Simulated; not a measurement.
`O[SiH2][BH][ZnH]` + CH₄ → `C[SiH2][BH][ZnH]` + H₂O  (formal exchange of groups at the Si–O bond)

Gas-phase electronic energies from the program, PBE0-D4/def2-TZVP geometries. CCSD(T)/CBS adds triple-zeta CCSD(T) − MP2 to the extrapolated MP2 energy (def2 sets, frozen cores). This one scheme is used for every species. Functionals use def2-TZVPP. B3LYP here is the variant with VWN-RPA as its local correlation; programs differ in this. Scalar relativity is left out up to krypton. One conformer a species, not always the lowest.

`O[SiH2][BH][ZnH]`:

Cartesian coordinates in Å:
```
O -1.739 0.147 -0.067
Si -0.441 0.469 0.919
B 1.226 -0.124 0.004
Zn 1.175 -0.988 -1.882
H -2.609 0.385 0.257
H -0.382 1.933 1.229
H -0.605 -0.236 2.230
H 2.250 0.048 0.606
H 1.125 -1.634 -3.296
```

CH₄:

Cartesian coordinates in Å:
```
C 0.000 0.000 0.000
H 0.758 0.780 -0.068
H -0.982 0.430 -0.193
H 0.016 -0.436 0.999
H 0.209 -0.774 -0.737
```

`C[SiH2][BH][ZnH]`:

Cartesian coordinates in Å:
```
C 1.062 1.178 -0.579
Si 0.034 0.628 0.893
B -0.787 -1.193 0.762
Zn -1.171 -2.205 -1.009
H 1.949 0.549 -0.691
H 1.398 2.211 -0.464
H 0.483 1.110 -1.504
H -1.186 1.500 0.993
H 0.817 0.844 2.147
H -1.155 -1.672 1.800
H -1.446 -2.950 -2.349
```

H₂O:

```xyz
3

O    -0.187    0.331    0.084
H     0.184    0.069   -0.761
H     0.003   -0.400    0.677
```

```
             level  ΔE (kcal/mol)  difference from CCSD(T)/CBS
         r2SCAN-D4           23.8                          0.9
           PBE0-D4           21.9                         -1.0
           ωB97X-V           24.0                          1.1
           ωB97M-V           23.8                          0.9
            B2PLYP           25.1                          2.2
               PBE           21.9                         -1.0
            r2SCAN           24.0                          1.1
             B3LYP           25.3                          2.4
     HF/def2-TZVPP           28.1                          5.2
    MP2/def2-TZVPP           23.8                          0.9
   CCSD/def2-TZVPP           24.0                          1.1
     HF/def2-QZVPP           28.1                          5.2
SCS-MP2/def2-QZVPP           24.5                          1.6
      HF/CBS(def2)           28.2                          5.3
     MP2/CBS(def2)           23.3                          0.4
    CCSD/CBS(def2)           23.5                          0.6
       CCSD(T)/CBS           22.9                            0
```

Largest T1 diagnostic among the species: 0.014.

In def2-TZVPP, CCSD(T) changes the Hartree–Fock value by −4.7 kcal/mol (the triples alone add −0.6 kcal/mol) and MP2 by −4.3 kcal/mol. The D4 term adds −0.8 kcal/mol with B3LYP and −0.5 kcal/mol with PBE0; it sums over pairs of atoms, weighted by their polarisabilities, and B3LYP, whose exchange is more repulsive, gets the larger term.

Wall times of runs on species here (3 to 11 atoms): CCSD(T)/def2-TZVPP single point (2 runs), 0.3 to 0.55 s each on 2 threads; PBE0-D4/def2-TZVP vibrational analysis (2 runs), 0.8 to 1.7 s each on 2 threads; PBE0-D4/def2-TZVPP single point (4 runs), 0.2 to 4 s each on 2 to 4 threads; CCSD(T)/def2-QZVPP single point (2 runs), 1.4 to 4.8 s each on 2 threads; wB97X-V/def2-TZVPP single point (4 runs), 0.5 to 10 s each on 2 to 4 threads; PBE0-D4/def2-TZVP relaxation (4 runs), 0.8 to 51 s each on 2 to 4 threads. They ran on Arm Neoverse V1 or Arm Neoverse V2 (where recorded). Some hosts were shared, so the times are rough. The program was a development build.
